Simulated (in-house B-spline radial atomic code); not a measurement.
Radial electron density of Fm IV (Fm3+), [Rn] 5f11. Computed with an all-electron radial atomic-structure program (B-spline basis): scalar-relativistic (X2C) M06-2X, spin-polarised, spherical fractional occupations, Fermi nucleus of rms radius 5.88517 fm.

The next ion did not converge.

Caution: exact exchange at fractional occupations of open shells leaves self-interaction of up to several eV.

One-electron X2C: radii and densities carry no picture-change correction, so inner-shell <1/r> comes out high (for 1s by about 2 % at Z = 33, 5 % at 54, 10 % at 75, 30 % at 118) and <r> low.

Columns: r (bohr), 4πr²n(r) (electrons per bohr), bar.

```
  0.0002    10.89 ##
0.000248    14.04 ###
0.000309    18.01 ####
0.000383    22.78 #####
0.000476    28.69 ######
0.000592    35.89 ########
0.000735    44.51 ##########
0.000913     54.8 ############
 0.00113    66.63 ##############
 0.00141    80.68 ##################
 0.00175    95.89 #####################
 0.00217      112 ########################
  0.0027    128.4 ############################
 0.00335    143.4 ###############################
 0.00417    155.5 ##################################
 0.00518    162.4 ###################################
 0.00643    162.7 ###################################
 0.00799      156 ##################################
 0.00992    144.4 ###############################
  0.0123    132.9 #############################
  0.0153    128.7 ############################
   0.019    138.4 ##############################
  0.0236    162.2 ###################################
  0.0294    189.7 #########################################
  0.0365    202.2 ############################################
  0.0453    189.8 #########################################
  0.0563    165.4 ####################################
  0.0699    159.5 ###################################
  0.0868    181.6 ########################################
   0.108    196.8 ###########################################
   0.134    169.7 #####################################
   0.166    131.4 #############################
   0.207    132.2 #############################
   0.257    147.2 ################################
   0.319    120.2 ##########################
   0.396    72.73 ################
   0.492    52.95 ############
   0.612    51.07 ###########
    0.76    41.63 #########
   0.944    28.62 ######
    1.17    19.46 ####
    1.46    12.27 ###
    1.81     6.19 #
    2.25    2.178 
    2.79   0.5234 
    3.47  0.07523 
    4.31 0.006684 
    5.35 0.0003153
```

On this grid the curve has 4 maxima, near 0.00643, 0.0365, 0.108, 0.257 bohr.

The 6p down radial function P(r) = rR(r), positive near the nucleus:

| r (bohr) | P |
| --- | --- |
| 0.000309 | 0.001143 |
| 0.000476 | 0.001982 |
| 0.000735 | 0.003467 |
| 0.00113 | 0.006108 |
| 0.00175 | 0.011 |
| 0.0027 | 0.01984 |
| 0.00417 | 0.03565 |
| 0.00643 | 0.06251 |
| 0.00992 | 0.1042 |
| 0.0153 | 0.1569 |
| 0.0236 | 0.194 |
| 0.0365 | 0.1499 |
| 0.0563 | -0.03554 |
| 0.0868 | -0.2444 |
| 0.134 | -0.1103 |
| 0.207 | 0.3136 |
| 0.319 | 0.1082 |
| 0.492 | -0.5035 |
| 0.76 | 0.01381 |
| 1.17 | 0.8844 |
| 1.81 | 0.7661 |
| 2.79 | 0.2391 |
| 4.31 | 0.02305 |

Time and hardware: the calculation behind this needed 13 s on one thread (processor not recorded).
